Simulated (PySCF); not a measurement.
## [Cu(NCH)4]2+: what the settings change

The complex [Cu(NCH)4]2+ (charge +2) contains Cu(II), shell d9. The structure is a PBE0-D3(BJ)/def2-SVP, IEF-PCM water geometry optimised for multiplicity 2; coordination square planar, point group C2v, metal–donor distances 2.00 Å.

```
13

Cu    0.0000    0.0000    0.0000
N     1.9950    0.0015   -0.0016
C     3.1410    0.0047   -0.0075
H     4.2296    0.0078   -0.0129
N    -1.9950   -0.0015   -0.0016
C    -3.1410   -0.0047   -0.0075
H    -4.2296   -0.0078   -0.0129
N     0.0015    1.9950   -0.0016
C     0.0047    3.1410   -0.0075
H     0.0078    4.2296   -0.0129
N    -0.0015   -1.9950   -0.0016
C    -0.0047   -3.1410   -0.0075
H    -0.0078   -4.2296   -0.0129
```

Method (PySCF 2.14, density fitting): CASSCF(9,5) with orbitals averaged over all microstates of the shell, strongly contracted NEVPT2 on the averaged canonical orbitals; basis x2c-TZVPall on the metal, x2c-SVPall elsewhere; spin-free X2C; IEF-PCM water; spin-orbit coupling by state interaction with the mean-field operator over all roots.

Base run: NEVPT2 ground state 2A2, next 2A1 at 13238, then 2A1 at 13314 cm⁻¹, ζ 806 cm⁻¹, g 2.091 2.091 2.428, μeff(300 K) 1.95 μB.

What happens with the basis x2c-TZVPall on all atoms?

NEVPT2 ground state 2A2, next 2A1 at 12964, then 2A1 at 12966 cm⁻¹, ζ 806 cm⁻¹, g 2.093 2.093 2.439, μeff(300 K) 1.96 μB. It took 39 s against 12 s on a shared host of the same kind.

NEVPT2 lifts 2A1 from 9732 to 13314 cm⁻¹; on the d shell alone such lifts tend to overshoot.

Hardware used for the timed runs behind this: one thread of Arm Neoverse V2. The machines were shared with other jobs.
